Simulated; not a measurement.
Os, configuration [Kr] 4d10 4f14 5s2 5p4 5d8 6s2 (not the ground configuration).

Method: scalar-relativistic Kohn-Sham, PBEsol, spin-unpolarised, spherical densities, point nucleus; computed with a radial shooting solver on a logarithmic mesh with Libxc functionals.

Energy parts (hartree):
total: -17245.5788
kinetic: 19117.6147
electron-nucleus: -42738.4609
Hartree: 6708.1837
exchange-correlation: -332.9162

Orbitals (lengths in bohr, moments of r in powers of bohr):
| orbital | occ. | eigenvalue (hartree) | <r^2> |
|---|---|---|---|
| 1s | 2 | -2714.346 | 0.0004334 |
| 2s | 2 | -472.9055 | 0.006642 |
| 2p | 6 | -411.8211 | 0.005533 |
| 3s | 2 | -110.1949 | 0.04301 |
| 3p | 6 | -92.26257 | 0.04390 |
| 3d | 10 | -72.23187 | 0.03638 |
| 4s | 2 | -23.40041 | 0.2105 |
| 4p | 6 | -17.51908 | 0.2401 |
| 4d | 10 | -10.21994 | 0.2766 |
| 4f | 14 | -2.10245 | 0.3768 |
| 5s | 2 | -3.50542 | 1.118 |
| 5p | 4 | -1.98381 | 1.508 |
| 5d | 8 | -0.28869 | 3.526 |
| 6s | 2 | -0.23561 | 9.576 |

The highest occupied level is 6s at -6.411 eV. Summed over all electrons, <r^2> = 66.29 bohr^2, which gives a Langevin (diamagnetic) susceptibility term of -52.5 x 10^-6 cm^3/mol. The density falls to 0.001 e/bohr^3 at r = 4.52 bohr.

The calculation behind this needed 0.12 s of wall time on one thread (processor not recorded).
